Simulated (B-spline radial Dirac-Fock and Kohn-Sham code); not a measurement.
Form factor and incoherent scattering function of Mt⁹⁺

System: the Mt⁹⁺ ion in the configuration [Rn] 5f14 (predicted ground configuration).

Calculated with an atomic code on a B-spline grid, using relativistic Hartree-Fock (Dirac-Fock) wave functions, averaged over the configuration. f₀ is the Fourier transform of the spherical electron density, S the Waller-Hartree incoherent function, and s = sin θ/λ. The electron scattering factor follows from the Mott-Bethe formula f_e = 0.023934 Å⁻¹·(Z − f₀)/s².

```tsv
s (Å⁻¹)	f₀	S	f_e (Å)
0	100.000	0.000	–
0.05	99.438	0.537	91.545
0.1	97.796	2.035	26.815
0.15	95.205	4.206	14.674
0.2	91.853	6.715	10.260
0.25	87.965	9.301	8.055
0.3	83.767	11.827	6.710
0.35	79.463	14.258	5.771
0.4	75.217	16.607	5.054
0.45	71.149	18.891	4.474
0.5	67.334	21.107	3.989
0.6	60.585	25.297	3.219
0.7	54.985	29.149	2.638
0.8	50.355	32.731	2.193
0.9	46.485	36.098	1.847
1	43.199	39.258	1.575
1.1	40.360	42.214	1.358
1.2	37.864	44.990	1.182
1.4	33.598	50.068	0.921
1.6	29.960	54.471	0.739
1.8	26.735	58.130	0.608
2	23.860	61.145	0.509
2.5	18.299	67.077	0.347
3	14.960	71.987	0.250
3.5	13.009	76.215	0.188
4	11.588	79.685	0.146
5	9.050	84.595	0.096
6	7.018	87.853	0.068
```

f₀ starts at the number of electrons, 100, and has fallen to half at s ≈ 0.81 Å⁻¹. The sum of ⟨r²⟩ over the electrons is 30.73 bohr². For an ion f_e diverges as s goes to zero, because of the net charge.
